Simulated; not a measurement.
One change: `F/C=C/C(F)(F)F` becomes `[F][SnH2][C](F)(F)F`.

PBE0-D4/def2-TZVP geometries, multiplicity 1.

Elements past krypton have def2 core potentials.

| property | `F/C=C/C(F)(F)F` |
| --- | --- |
| HOMO–LUMO gap (B3LYP/def2-TZVPP) / eV | 7.41 |
| HOMO energy (ωB97M-V/def2-TZVPP) / eV | -10.88 |
| size of the dipole moment (B3LYP/def2-TZVPP) / D | 1.19 |
| LUMO energy (PBE0/def2-TZVPP) / eV | -0.68 |
| HOMO energy (B3LYP/def2-TZVPP) / eV | -8.37 |
| HOMO energy (PBE0/def2-TZVPP) / eV | -8.59 |

(1) Give the same properties after the change, and the shifts. (An estimate is asked.)

Answers

(1) The calculation gave: 
```tsv
property	`[F][SnH2][C](F)(F)F`	shift
HOMO–LUMO gap (B3LYP/def2-TZVPP) / eV	7.57	0.16
HOMO energy (ωB97M-V/def2-TZVPP) / eV	-11.37	-0.49
size of the dipole moment (B3LYP/def2-TZVPP) / D	2.92	1.73
LUMO energy (PBE0/def2-TZVPP) / eV	-1.09	-0.41
HOMO energy (B3LYP/def2-TZVPP) / eV	-8.95	-0.58
HOMO energy (PBE0/def2-TZVPP) / eV	-9.15	-0.56
```

With PBE0 the HOMO falls by 0.56 eV and the LUMO falls by 0.41 eV, so the gap widens by about 0.15 eV. PBE moves the HOMO by -0.41 eV and ωB97M-V by -0.49 eV. The zero-point energy changes by -55.1 kJ/mol with -3 modes. Dipoles are sizes alone; their direction can turn.

B3LYP here is the variant with VWN-RPA as its local correlation; programs differ in this.

Positive LUMOs are unbound, so they and the gaps depend on the basis.

Wall-clock times of runs on species here (8 to 9 atoms): PBE0-D4/def2-TZVPP single point (2 runs), 3.8 to 5.5 s each on 2 threads; PBE0-D4/def2-TZVP vibrational analysis (2 runs), 55 to 76 s each on one NVIDIA H100 GPU, with 2 threads. The processor was AMD EPYC 7R13 (where recorded). Some hosts and some GPUs were shared, so the times are rough. The program was a development build.
